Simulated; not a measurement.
Reactions of CH$_{7}$BGeSe (`C[Se][BH][GeH3]`).

Program: an electronic-structure code. Geometries: PBE0-D4/def2-TZVP. ΔE: electronic, gas phase. CCSD(T)/CBS adds triple-zeta CCSD(T) − MP2 to the extrapolated MP2 energy (def2 sets, frozen cores). This one scheme is used for every species, atoms too. For atomizations the MP2-based limit and the directly extrapolated one differ by several kJ/mol either way, and by 10 to 25 for some Ge, Se and Sn compounds, so smaller differences from it don't rank the levels. Functionals use def2-TZVPP. Open shells (•) are unrestricted, without spin–orbit coupling. Spin–orbit coupling would lower the free atoms: a little for B, C; clearly for Ge, Se. For Ge, Se outer-core shells are correlated without core-valence functions, so the limit isn't a true one: a few kJ/mol of doubt a bond, and 10 to 20 or more in all where bonds break to atoms. Scalar relativity is left out up to krypton. Each species was taken in one conformer, which may not be the lowest.

```tsv
reaction	ωB97X-V (kJ/mol)	CCSD(T)/CBS(def2) (kJ/mol)
`C[Se][BH][GeH3]` → `B[CH2][GeH2][SeH]`	-18	-13
`C[Se][BH][GeH3]` + `BO` → `B[O][GeH3]` + `B[Se]C`	-25	-17
`C[Se][BH][GeH3]` + `CSC` → `CS[BH][GeH3]` + `C[Se]C`	-11	-8
`C[Se][BH][GeH3]` → B• + C• + Ge• + 7 H• + Se•	3504	3500
`C[Se][BH][GeH3]` + `CF` → `C[Se]BCF` + GeH₄	4	14
`C[Se][BH][GeH3]` + `C[SeH]` → `C[Se][GeH3]` + `B[Se]C`	-55	-52
`C[Se][BH][GeH3]` + H₂O → `O[BH][GeH3]` + `C[SeH]`	-39	-22
`C[Se][BH][GeH3]` + CH₃SH → `CS[BH][GeH3]` + `C[SeH]`	-9	-3
`C[Se][BH][GeH3]` + BH₃ → `B[BH][GeH3]` + `C[SeH]`	85	99
`C[Se][BH][GeH3]` + `FB(F)Cl` → `C[Se]BF` + `F[B](Cl)[GeH3]`	24	31
```

Largest T1 diagnostic: 0.014, for B•.

Wall-clock times of runs on species here (3 to 11 atoms): PBE0-D4/def2-TZVPP single point (21 runs), 0.2 to 5.5 s each; PBE0-D4/def2-TZVP vibrational analysis (19 runs), 0.8 s to 3.7 min each. They ran on 2 to 4 threads of various AMD EPYC, Arm Neoverse and Intel Xeon processors (where recorded). Some hosts were shared, so the times are rough. The program was a development build.
